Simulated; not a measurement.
## Correcting a cheap level on molecular compounds of S

The atomisation energy (no zero-point term) in kJ/mol of 8 molecular compounds of S: x at PBE0-D4/def2-TZVPP, y at CCSD(T)/CBS estimate. Shapes, held fixed at every level: PBE0-D4/def2-TZVP. Flexible molecules stand in one conformer, not always the lowest. Programs: an electronic-structure code.

```
                            molecule  x (kJ/mol)  y (kJ/mol)
                         Si(OH)3(SH)        3455        3527
C2F6S (bis(trifluoromethyl) sulfide)        3554        3507
       C3H3F3S (SMILES C=CSC(F)(F)F)        4035        3984
        C3H8SSi (SMILES C=CS[SiH2]C)        4838           ?
      C4H5F3S (SMILES C=CCSC(F)(F)F)        5285        5225
            C4H10S (diethyl sulfide)        5720        5684
    C5H12S (ethyl isopropyl sulfide)        6966        6919
  C5H12S (tert-butyl methyl sulfide)        6972        6929
```

Fit y = c + s·x to the known rows and predict y for C3H8SSi.


1. Means of the 7 rows: x = 5141.00, y = 5110.7.
2. Σ(Δx)² = 13623564, Σ(Δx·Δy) = 13439175, so the slope is 13439175/13623564 = 0.98647.
3. Intercept: 5110.7 − (0.98647) × 5141.00 = 39.3. The largest residual of the fit is 79.
4. C3H8SSi: 39.3 + 0.98647 × 4838 = 4812 kJ/mol.

CCSD(T)/CBS estimate gives 4819 kJ/mol, so the prediction is off by -7 kJ/mol, within the largest residual. Uncorrected, PBE0-D4/def2-TZVPP misses C3H8SSi by +19 kJ/mol, and the other rows by 51 on average. The line removes about 60 % of this miss, partly by chance. Left out in turn, the other rows are missed by 42 kJ/mol on average, hardly better than no correction. The CBS estimate extrapolates MP2 from def2-TZVPP and def2-QZVPP and adds CCSD(T) − MP2 in the triple-zeta set, cores frozen.

Timing: 24 timed runs behind this (inputs of 9 to 18 atoms) took 3.2 s to 12 min of wall time each (median 11 s), on 2 to 4 threads of AMD EPYC 7R13 or Arm Neoverse V2 (where recorded), plus one NVIDIA H100 GPU for 14 of the runs. Some hosts and some GPUs were shared, so the times are rough. The program was a development build.
